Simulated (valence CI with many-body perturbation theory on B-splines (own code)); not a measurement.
At63+ in brief

Calculated by valence CI with perturbative core correlation (CI+MBPT): four valence electrons over a frozen Dirac-Fock core [Ar], a basis of 9 s, 9 p, 10 d, 8 f, 5 g, 3 h, 1 i functions for each j, with the one-electron correlation potential Σ1, the two-electron term Σ2, the three-electron term Σ3, Breit, model QED; selected CI, second order for the rest (own B-spline code, finite nucleus).

No measured spectrum was set against this ion. As an estimate, large intervals hold to a few tenths of a per cent, small ones and those within an open d or f shell to about a per cent. The list stops below the first excitations out of the core. Only levels of the ground parity were solved; by the run's estimate the other parity begins above the list, which can be wrong where configurations are misplaced.

Levels are named by their leading jj configuration (3d3/2^4 stands for four electrons in 3d with j = 3/2), which in mixed levels can hold well under half, so a name can repeat and another be missing.

Rates and lifetimes use the calculated energies. Strong lines usually hold to 10 to 20 %, long lifetimes can be off by a factor of two.

Task: What is the ground level?

Result: (3d3/2^4) J=0, composition 61 % 3d4 3P + 23 % 3d4 5D + 16 % 3d4 1S.

Task: What is the ionisation energy?

Result: 7068.8 eV; NIST lists 7068 ± 19 eV (theoretical).

Task: How well does LS coupling describe the low levels?

Result: Among the lowest 14 levels the leading LS term, summed over configurations, holds 48 % on average. For single configurations the figures are 48 % in LS and 99 % in jj coupling. Terms mix most in the J = 2 level at 1199200 cm⁻¹, where the leading one holds 25 %.

Run time: the run behind this took 96 s on one thread of AMD EPYC 7B13 (Zen 3). The host was shared, so the time is rough.
